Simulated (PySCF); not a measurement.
Vertical excitation energies

Species: Cu(acnac)(C3H6), C8H14CuNO (singlet state).
SMILES: `CC1=CC(C)=[NH]->[Cu]2(<-[CH2]=[CH]->2C)[O]1`

Theory: TDDFT CAM-B3LYP/def2-SVPD, vertical, gas phase, core orbitals frozen in the response in PySCF 2.14.0, density-fitted response routines. Isolated species at its PBE0-D3(BJ)/def2-SVP geometry, gas phase.

Task: What does the calculation give for the low-lying excited states?

Result: 

```
state  λ (nm)  E (eV)       f  |μ| (D)     main configurations (H = HOMO, L = LUMO)
   S1   269.3    4.60  0.0002     0.11                                  H-1→L (92%)
   S2   267.6    4.63   0.213     3.48                                    H→L (93%)
   S3   243.7    5.09  0.0002     0.11      H→L+1 (53%), H→L+2 (19%), H-5→L+1 (18%)
   S4   237.2    5.23   0.041     1.45  H-2→L+1 (53%), H-2→L+2 (11%), H-7→L+1 (10%)
   S5   231.6    5.35  0.0009     0.21                     H→L+2 (64%), H→L+1 (17%)
   S6   224.5    5.52   0.048     1.51   H-4→L+1 (44%), H-4→L+2 (12%), H-1→L+2 (9%)
   S7   222.3    5.58  0.0006     0.17                 H-3→L+1 (63%), H-3→L+2 (13%)
   S8   216.0    5.74   0.223     3.20  H-1→L+1 (38%), H-1→L+2 (20%), H-4→L+1 (15%)
   S9   209.5    5.92   0.012     0.73     H-1→L+2 (52%), H-1→L+1 (16%), H→L+4 (9%)
  S10   207.0    5.99   0.114     2.24    H→L+4 (48%), H-5→L+1 (10%), H-1→L+4 (10%)
  S11   205.0    6.05  0.0040     0.42      H-5→L+1 (24%), H→L+5 (16%), H→L+1 (14%)
  S12   203.7    6.09   0.143     2.49    H-1→L+4 (25%), H→L+4 (14%), H-1→L+1 (13%)
  S13   200.2    6.19   0.014     0.76                     H→L+5 (55%), H-2→L (12%)
  S14   198.9    6.23  0.0042     0.42                                  H-2→L (68%)
  S15   196.8    6.30  0.0068     0.53                   H-4→L (67%), H-1→L+4 (14%)
```

Triplets, Tamm–Dancoff:

```tsv
state	E (eV)	λ (nm)	main configurations (H = HOMO, L = LUMO)
T1	3.15	393.1	H→L (95%)
T2	3.90	317.6	H-1→L+1 (64%), H-1→L+2 (13%)
T3	4.36	284.3	H-1→L (88%)
T4	4.48	276.9	H-2→L+1 (75%), H-2→L+2 (15%)
```

The lowest singlet comes at 269 nm (444 kJ/mol) in the ultraviolet; it is dark (f under 0.0005); its leading configuration is HOMO-1→LUMO (92%). The strongest level in the table is S8 at 5.74 eV (216 nm, f = 0.223). For S1 the Löwdin share of copper is 32% in HOMO-1 and at most 13% in LUMO. Orbital energies (eV): HOMO-3 -9.19, HOMO-2 -8.74, HOMO-1 -7.65, HOMO -6.99, LUMO 0.58, LUMO+1 0.89, LUMO+2 0.92. The oscillator strengths of these states sum to 0.825; summed over the whole spectrum of an exact calculation they would give the number of electrons, 106 (Thomas–Reiche–Kuhn). Weighted by f, the mean energy of these states is 5.53 eV. The window holds the lowest 15 singlets.

Time and hardware: the TDDFT CAM-B3LYP/def2-SVPD run behind this (25 atoms in its input) took 2.7 min (wall time) on 2 threads of Intel Xeon Platinum 8488C, with a peak memory of 2.9 GiB. The host was shared with other jobs, which can slow a run.
